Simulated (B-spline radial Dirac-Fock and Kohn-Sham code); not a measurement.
**The L2-M23M23 Auger spectrum of Fr⁵⁵⁺**

System: Fr⁵⁵⁺, configuration 1s2 2s2 2p6 3s2 3p6 3d10 4s2 4p2.

Method: relaxed Dirac-Fock hole states (ΔSCF) with Breit and QED corrections and a finite nucleus. Computed with a B-spline atomic structure program. The two-hole levels come from diagonalising the Coulomb interaction among the jj configurations; intensities are independent-particle Coulomb rates. Kinetic energies are from the vacuum level. No correlation. Open outer shells are spectators and are not coupled to the holes.

```csv
kinetic energy (eV),J,leading jj holes (weight),leading LS term (weight),intensity (%)
6269.3,0,M2M2 (1.00),³P0 (0.65),27.0
6971.7,2,M2M3 (1.00),¹D2 (0.68),49.1
6983.7,1,M2M3 (1.00),³P1 (1.00),22.7
7650.8,0,M3M3 (1.00),¹S0 (0.65),0.7
7674.5,2,M3M3 (1.00),³P2 (0.68),0.5
```

The strongest line, by its leading LS label ¹D2, lies at 6971.7 eV. The mean weight of the leading component is 1.00 in jj and 0.73 in LS coupling, so jj labels describe these levels better.
